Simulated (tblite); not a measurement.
Species: C₃H₁₃Si₃ (doublet state).
Z-matrix (Å and degrees, GFN2-xTB geometry), rows numbered from 1:
```
C 
C   1  1.4525
Si  2  1.9383  1  109.68
C   3  1.8997  2  111.12  1   -55.72
Si  4  1.9036  3  113.12  2   -59.24
Si  4  1.9085  3  114.24  2    70.76
H   1  1.0724  2  120.56  3   -80.30
H   1  1.0716  2  120.97  3    93.55
H   2  1.0886  1  111.71  3  -120.08
H   2  1.0900  1  111.72  3   117.78
H   3  1.4729  2  108.42  1  -177.56
H   3  1.4695  2  107.55  1    65.73
H   4  1.0944  3  104.69  2  -174.19
H   5  1.4675  4  109.77  3   -52.73
H   5  1.4646  4  110.73  3    67.41
H   5  1.4664  4  110.17  3  -172.26
H   6  1.4651  4  110.64  3    33.94
H   6  1.4621  4  112.21  3   -89.08
H   6  1.4694  4  108.17  3   152.28
```

Computed values, GFN2-xTB/tblite, gas phase, harmonic and unscaled. The method is semi-empirical: single wavenumbers can be off by several per cent or more. Modes of hydrogen on silicon can be 10 to 20 % off. One conformer, not necessarily the lowest. Open shells enter through the occupations alone, without spin polarisation, and single modes of such species can be off by tens of per cent.

Harmonic wavenumbers (cm⁻¹): 26.8, 49.3, 99.1, 128.1, 142.4, 165.8, 172.1, 208.7, 271.0, 316.5, 444.5, 464.0, 476.0, 506.8, 522.6, 531.5, 560.6, 609.2, 643.8, 707.7, 748.7, 774.6, 784.3, 788.3, 793.0, 797.7, 812.8, 821.1, 833.7, 854.3, 929.3, 1066.2, 1093.4, 1147.4, 1172.7, 1210.8, 1405.4, 1463.3, 2170.6, 2206.2, 2212.5, 2223.7, 2235.9, 2242.9, 2248.6, 2269.2, 2912.4, 2961.4, 2985.4, 3135.4, 3173.7.

A = 1848, B = 1345, C = 1076 MHz; mass 133.033 u (most abundant isotopes); point group C1, symmetry number 1; spin multiplicity 2.

Zero-point energy?

½Σν̃ = 28761 cm⁻¹ = 82.23 kcal/mol.

Entropy at 400 K, 1 bar (ideal gas, RRHO, classical rotation)?

Translation 42.05, rotation 30.05, vibration 51.10, spin (R ln 2) 1.38: S = 124.6 cal/(mol K).

And Cp and H(400 K) − H(0)?

Cp = 56.76 cal/(mol K), of which vibrations give 48.81 (their classical limit is 51 R = 101.3); H(400 K) − H(0) = 13.53 kcal/mol without the zero-point energy, 10.35 from vibrations.

How do the functions run with temperature in this model?

```csv
T (K),S (cal/(mol K)),Cp (cal/(mol K)),H − H(0) (kcal/mol),G − H(0) (kcal/mol),ln q(vib)
50,62.1,14.8,0.55,-2.55,1.02
100,74.6,21.6,1.47,-5.98,2.67
298.15,109.4,46.6,8.24,-24.37,9.34
373.15,120.7,54.4,12.04,-33.01,11.81
500,138.1,64.4,19.60,-49.45,15.89
750,167.0,77.8,37.51,-87.71,23.36
1000,190.6,86.6,58.13,-132.50,30.03
```

q(vib) and H(0) count from the zero-point level.

What must be added to the electronic energy to get the Gibbs energy at 400 K and 1 bar?

ZPE + [H(400 K) − H(0)] − T·S = 82.23 + 13.53 − 49.83 = 45.93 kcal/mol.

Which modes carry the vibrational entropy at 400 K?

26.8 cm⁻¹: 6.64; 49.3 cm⁻¹: 5.43; 99.1 cm⁻¹: 4.05; 128.1 cm⁻¹: 3.54; 142.4 cm⁻¹: 3.34; 165.8 cm⁻¹: 3.04 cal/(mol K); the other 45 give 25.06 together.

Blend soft modes into free rotors: weight 1/[1 + (100 cm⁻¹/ν̃)⁴] for the oscillator and the rest for a rotor with moment μB/(μ + B), μ = h/(8π²ν), B = 10⁻⁴⁴ kg m². What vibrational entropy results?

46.62 cal/(mol K) in place of 51.10, which changes −T·S at 400 K by +1.79 kcal/mol.

Hindered rotation and anharmonicity are outside this model. Other conformers, if any are populated, would add a mixing term that is left out. The structure is chiral; the term R ln 2 for an equal mix with its mirror image is left out.

On one thread, Arm Neoverse V2 (aarch64) (shared host), this took 0.68 s. The figure is for the frequency step alone.
